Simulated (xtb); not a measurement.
xtb input:

```bash
xtb mol.xyz --gfn 1 --opt tight --chrg 1 --uhf 0
```
mol.xyz:
```
4

Zr     0.01858577     0.22847395     0.07497822
F      1.71477942    -0.44796938    -0.20933073
F     -0.84756328    -0.75937769     1.37475321
F     -0.94981955     0.19190730    -1.49865899
```

Task: What final total energy does it print?

Result: -16.48943 Eh (GFN1-xTB).
